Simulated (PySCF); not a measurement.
Screening by computed properties: pick the candidate that meets the target.

Species are written as SMILES; each is one conformer at its optimised geometry, gas phase, non-relativistic unless stated. Electronic properties by PySCF.

The conformers computed, where there is a choice (atom-mapped SMILES and torsion angles):
- `[CH2:1]=[N:2][SiH2:3][F:4]`: C1–N2–Si3–F4 -134°
- `[O:1]=[C:2]([c:3]1[cH:4][cH:5][cH:6][cH:7][cH:8]1)[C:9]([F:10])([F:11])[F:12]`: O1–C2–C3–C4 0°, O1–C2–C9–F10 120°
- `[SiH3:1][CH2:2][CH2:3][SiH2:4][c:5]1[cH:6][cH:7][n:8][cH:9][cH:10]1`: Si1–C2–C3–Si4 179°, C2–C3–Si4–C5 177°, C3–Si4–C5–C6 167°
- `[CH3:1][C:2](=[S:3])[CH2:4][SiH2:5][Si@@H:6]([Cl:7])[CH2:8][Cl:9]`: C1–C2–C4–Si5 76°, C2–C4–Si5–Si6 55°, C4–Si5–Si6–Cl7 -78°, Si5–Si6–C8–Cl9 50°
- `[CH2:1]=[CH:2][C@@H:3]([CH2:4]/[CH:5]=[CH:6]/[CH3:7])[O:8][CH3:9]`: C1–C2–C3–C4 114°, C2–C3–C4–C5 -172°, C3–C4–C5–C6 117°, C2–C3–O8–C9 71°
- `[CH2:1]=[CH:2][Si@H:3]([NH:4][CH3:5])[CH:6]([F:7])[F:8]`: C1–C2–Si3–N4 159°, C2–Si3–N4–C5 -171°, C2–Si3–C6–F7 -58°

Task: Wanted: dipole moment above 3.6 D (PBE0/pcSseg-1) and HOMO–LUMO gap below 6.15 eV (PBE0/pcSseg-1), at GFN2-xTB geometries. Which candidate meets both?
A. `CC(=S)C[SiH2][Si@@H](Cl)CCl`
B. `c1c(nccn1)Cl`
C. `C=C[C@@H](C/C=C/C)OC`
D. `O=C(c1ccccc1)C(F)(F)F`
E. `[SiH3]CC[SiH2]c1ccncc1`
F. `C=N[SiH2]F`

Result: D. Computed values:
```csv
species,dipole moment,HOMO–LUMO gap
C=C[C@@H](C/C=C/C)OC,1.17 D,7.00 eV
c1c(nccn1)Cl,1.48 D,5.96 eV
[SiH3]CC[SiH2]c1ccncc1,2.11 D,6.23 eV
CC(=S)C[SiH2][Si@@H](Cl)CCl,2.66 D,4.32 eV
C=N[SiH2]F,3.10 D,6.07 eV
O=C(c1ccccc1)C(F)(F)F,4.12 D,5.57 eV
```

Task: Wanted: HOMO energy between -7.1 eV and -6.7 eV (PBE0/pcSseg-1) and smallest rotational constant above 0.8 GHz (GFN2-xTB), at GFN2-xTB geometries. Which candidate meets both?
A. `C=N[SiH2]F`
B. `FC([Si@H](C=C)NC)F`
C. `O=C(c1ccccc1)C(F)(F)F`
D. `CC(=S)C[SiH2][Si@@H](Cl)CCl`
E. `C=C[C@@H](C/C=C/C)OC`

Result: B. Computed values:
```
                    species  HOMO energy  smallest rotational constant
      O=C(c1ccccc1)C(F)(F)F     -8.10 eV                     0.524 GHz
                 C=N[SiH2]F     -7.30 eV                     3.160 GHz
         FC([Si@H](C=C)NC)F     -7.00 eV                     0.852 GHz
       C=C[C@@H](C/C=C/C)OC     -6.88 eV                     0.657 GHz
CC(=S)C[SiH2][Si@@H](Cl)CCl     -6.43 eV                     0.474 GHz
```

Time and hardware: 7 timed runs behind this (PBE0/pcSseg-1 NMR shielding; inputs of 8 to 23 atoms) took 5.6 s to 2.4 min of wall time each (median 43 s), on one thread of various Arm Neoverse and Intel Xeon processors (where recorded). Some hosts were shared with other jobs.
